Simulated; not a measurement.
The francium ion Fr2+ inside a hard spherical wall (all orbitals vanish at R), configuration held at [Hg] 6p5 and not refilled when levels cross. Method: scalar-relativistic Kohn-Sham, PBEsol, spin-unpolarised, spherical densities, finite nucleus; Fermi nuclear charge, rms radius 5.6951 fm; computed with a radial shooting solver on a logarithmic mesh with Libxc functionals. Eigenvalues in eV, with the zero of energy where the potential of the charges vanishes at infinity; a dash marks a level that is unbound or too diffuse for the functional's potential to be trusted. A positive occupied level is held by the wall or, in an anion where self-interaction has pushed it up, behind a barrier. The pressure on the wall is -dE/dV.

| R (bohr) | E (hartree) | kinetic (hartree) | e(5p) | e(5d) | e(6s) | e(6p) | e(7s, empty) | e(6d, empty) | pressure (GPa) |
|---|---|---|---|---|---|---|---|---|---|
| free | -24241.2760 | 27881.475 | -159.69 | -73.721 | -43.911 | -26.867 | -12.021 | -11.130 | 0 |
| 20 | -24241.2760 | 27881.475 | -159.69 | -73.721 | -43.911 | -26.867 | -12.021 | -11.130 | < 0.0001 |
| 12 | -24241.2760 | 27881.475 | -159.69 | -73.721 | -43.911 | -26.867 | -12.021 | -11.130 | < 0.0001 |
| 10 | -24241.2760 | 27881.475 | -159.69 | -73.721 | -43.911 | -26.867 | -12.011 | -11.127 | < 0.0001 |
| 8 | -24241.2759 | 27881.475 | -159.69 | -73.719 | -43.910 | -26.866 | -11.881 | -11.079 | 0.00195 |
| 6 | -24241.2734 | 27881.507 | -159.61 | -73.635 | -43.840 | -26.794 | -10.475 | -10.513 | 0.376 |
| 5 | -24241.2522 | 27881.713 | -159.14 | -73.185 | -43.475 | -26.387 | -7.122 | -9.051 | 4.85 |
| 3.5 | -24240.6930 | 27885.295 | -153.81 | -68.128 | -39.125 | -20.655 | 17.985 | 2.860 | 235 |
| 3 | -24239.5848 | 27891.040 | -147.85 | -62.568 | -33.313 | -12.516 | 45.906 | 16.817 | 949 |
| 2.5 | -24236.1352 | 27906.826 | -135.94 | -51.441 | -18.557 | 7.854 | 105.61 | 48.023 | 4430 |
| 2 | -24223.8635 | 27957.039 | -109.78 | -25.346 | 26.156 | 66.331 | 248.48 | 126.46 | 26500 |

Run times: 11 timed runs behind this took 0.15 to 0.17 s of wall time each (median 0.16 s), on one thread (processor not recorded).
